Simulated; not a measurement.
Single points on Cu(CO)Br (CuCBrO).

```yaml
crystal:
  periodic: [false, false, false]
  atoms:
    - {symbol: Cu, position_ang: [-0.011256, 0.009586, -0.639135]}
    - {symbol: C, position_ang: [0.000356, 0.000991, 1.180488]}
    - {symbol: O, position_ang: [0.019591, -0.017228, 2.309532]}
    - {symbol: Br, position_ang: [-0.008691, 0.006650, -2.850895]}
basis:
  gaussian: {orbitals: def2-TZVP, initial_orbitals: start.molden}
hamiltonian: {xc: pbe0, dispersion: d4}
scf: {omitted_lower_state_checks: [starts]}
output: {orbitals: {seedname: orbitals}}
```

The file start.molden holds the orbitals of an earlier run on this structure, at another level or in another basis.

```sh
$ dft run in.yaml --threads 4 --pin off --events-out ev --progress --plain --max-ram 3916MiB
```

Output, abridged:

```
Functional definition: PBE0
1286 factors; their error is unknown
mean field evaluation 1: about -117753.1564 eV, gradient 1.8e2 eV
mean field evaluation 2: about -117755.8229 eV, gradient 4.6e0 eV
mean field evaluation 4: about -117755.9103 eV, gradient 2.7e-4 eV
mean field -117756.39250986 eV, -4327.4676065876 hartree, gradient 8.7e-5 eV, S^2 0.000000; 0 other end points of the search recorded, 0 dependent functions left out
reference -117756.39253843 eV, -4327.4676076378 hartree; 39, 39 occupied and 116, 116 virtual orbitals, 1286 factors
Total energy: -117756.46938819 eV, -4327.4704318143 hartree
Checks for a lower state left out: starts
```

Hardware: 4 threads of Arm Neoverse V2 on a shared host. Wall time 1.9 s.

First input, but with `gaussian: {orbitals: def2-TZVPD, initial_orbitals: start.molden}`, `hamiltonian: {xc: r2scan, dispersion: d4}` (abridged; 3.7 s):

```
Functional definition: r2SCAN
mean field -117772.62969744 eV, -4328.0643122253 hartree, gradient 1.0e-5 eV, S^2 0.000000
Total energy: -117772.64986081 eV, -4328.0650532155 hartree
Checks for a lower state left out: starts
```

First input, but with `gaussian: {orbitals: def2-TZVPP, initial_orbitals: start.molden}`, `correlation: {method: ccsd_t, frozen_orbitals: {Br: 9, C: 1, Cu: 9, O: 1}}` and without the key `hamiltonian` (abridged; 48 s):

```
Functional definition: HF
mean field -117667.60798614 eV, -4324.2048355213 hartree, gradient 8.0e-6 eV, S^2 0.000000
20 core orbitals not correlated: weight in the atoms' cores, before any rotation towards them, 1.000 or more for the frozen orbitals, at most 0.000 for the correlated occupied ones
second order -32.07346238 eV of doubles, -0.00000000 eV of singles
cycle   1  -28.03478590 eV  change     4.0e0 eV  update   2.7e-1
cycle   2  -29.55740264 eV  change    -1.5e0 eV  update   2.2e-1
cycle   3  -29.91951081 eV  change   -3.6e-1 eV  update   5.9e-2
cycle   4  -29.96188948 eV  change   -4.2e-2 eV  update   2.9e-2
cycle   5  -29.91642332 eV  change    4.5e-2 eV  update   1.2e-2
cycle   6  -29.90716292 eV  change    9.3e-3 eV  update   5.0e-3
cycle   7  -29.91281470 eV  change   -5.7e-3 eV  update   2.8e-3
cycle   8  -29.91132787 eV  change    1.5e-3 eV  update   1.1e-3
cycle   9  -29.91076941 eV  change    5.6e-4 eV  update   4.8e-4
cycle  10  -29.91150471 eV  change   -7.4e-4 eV  update   1.9e-4
cycle  11  -29.91153357 eV  change   -2.9e-5 eV  update   9.7e-5
cycle  12  -29.91129865 eV  change    2.3e-4 eV  update   4.1e-5
cycle  13  -29.91133180 eV  change   -3.3e-5 eV  update   2.5e-5
perturbative correction -1.44858640 eV, -0.0532345683 hartree
Total energy: -117698.96790434 eV, -4325.3572912586 hartree
Checks for a lower state left out: starts
```

As the first input, with `gaussian: {orbitals: def2-SVP, initial_orbitals: start.molden}` (abridged; 1 s):

```
Functional definition: PBE0
mean field -117737.62856940 eV, -4326.7780444943 hartree, gradient 1.4e-5 eV, S^2 0.000000
Total energy: -117737.70545247 eV, -4326.7808698951 hartree
Checks for a lower state left out: starts
```

First input, but with `hamiltonian: {xc: {name: revPBE}, dispersion: d4}` (abridged; 1.1 s):

```
Functional definition: revPBE
mean field -117765.28882209 eV, -4327.7945400319 hartree, gradient 2.3e-5 eV, S^2 0.000000
Total energy: -117765.51586882 eV, -4327.8028838454 hartree
Checks for a lower state left out: starts
```

The first input with `hamiltonian: {xc: hf}` (abridged; 1.3 s):

```
Functional definition: HF
mean field -117667.56812650 eV, -4324.2033707067 hartree, gradient 1.9e-5 eV, S^2 0.000000
Total energy: -117667.56812650 eV, -4324.2033707067 hartree
Checks for a lower state left out: starts
```

The first input with `hamiltonian: {xc: {name: BLYP}, dispersion: d4}` (abridged; 1.2 s):

```
Functional definition: BLYP
mean field -117777.88995691 eV, -4328.2576231954 hartree, gradient 2.6e-5 eV, S^2 0.000000
Total energy: -117778.08311955 eV, -4328.2647217914 hartree
Checks for a lower state left out: starts
```

Geometry: PBE0-D4/def2-SVP.

Correlated methods freeze 20 core orbitals; core or outer-core shells of Br are correlated, in sets that lack core-valence functions.
